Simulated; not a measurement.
`[F][GeH]([Cl])[N]([SiH3])[SiH3]` + silanol → `[F][GeH]([Cl])[O][SiH3]` + `[SiH3]N[SiH3]` at 500 K and 1 bar (ligand exchange at a Ge–N bond).

Program: an electronic-structure code. Geometries: PBE0-D4/def2-TZVP. ΔE: electronic, gas phase. CBS: MP2 limit from def2 TZ/QZ plus the TZ coupled-cluster correction, frozen cores. This one scheme is used for every species. For Ge outer-core shells are correlated without core-valence functions, which leaves a few kJ/mol of doubt a bond. Scalar relativity is left out up to krypton. One conformer a species, not always the lowest.

```csv
species,CCSD(T)/CBS energy (Eh),H − E (kJ/mol),S (J/(mol·K))
`[F][GeH]([Cl])[N]([SiH3])[SiH3]`,-3272.89201,248.1,532.1
`O[SiH3]`,-366.69042,127.4,292.9
`[F][GeH]([Cl])[O][SiH3]`,-3002.48481,159.6,465.0
`[SiH3]N[SiH3]`,-637.10515,215.9,394.9
```

H − E and S are ideal-gas, rigid-rotor, harmonic terms from PBE0-D4/def2-TZVP, for one conformer and one mirror image of each species. 1 Eh = 2625.50 kJ/mol, R = 8.31446 J/(mol·K).

Question: By hand: ΔE, ΔH, ΔS and ΔG.

Answer: ΔE = (-3002.48481) + (-637.10515) − (-3272.89201) − (-366.69042) = -0.00753 Eh = -19.8 kJ/mol. Δ(H − E) = 159.6 + 215.9 − 248.1 − 127.4 = 0.0, so ΔH = -19.8 kJ/mol. ΔS = 465.0 + 394.9 − 532.1 − 292.9 = 34.9 J/(mol·K). ΔG = -19.8 − 500 × (34.9)/1000 = -37.2 kJ/mol.

Question: By hand: the equilibrium constant, and the temperature at which ΔG would vanish if ΔH and ΔS stayed fixed.

Answer: log₁₀ K = −ΔG/(RT ln 10) = 3.9. ΔH and −TΔS have one sign here, so there is no such temperature.

TΔS isn't small against ΔH here. A doubt of 5 kJ/mol in ΔE shifts log₁₀ K by 0.5 here. Other conformers and mirror images would add mixing entropy, several J/(mol·K) or more a flexible species. Modes under 60 cm⁻¹, often nearly free rotors, make the harmonic entropy too high. These are equilibria of isolated gas molecules and say nothing of rates. Largest T1 diagnostic: 0.012 (customary marks: 0.02 for closed shells, 0.045 for open ones).

Wall times of runs on species here (6 to 13 atoms): PBE0-D4/def2-TZVP relaxation (4 runs), 6 to 63 s each on 2 to 4 threads, plus one NVIDIA H100 GPU for one of the runs; PBE0-D4/def2-TZVP vibrational analysis (4 runs), 22 s to 5.3 min each on 2 to 4 threads, plus one NVIDIA H100 GPU for one of the runs. They ran on AMD EPYC 7R13 or Arm Neoverse V1 (where recorded). Some hosts and some GPUs were shared, so the times are rough. The program was a development build.
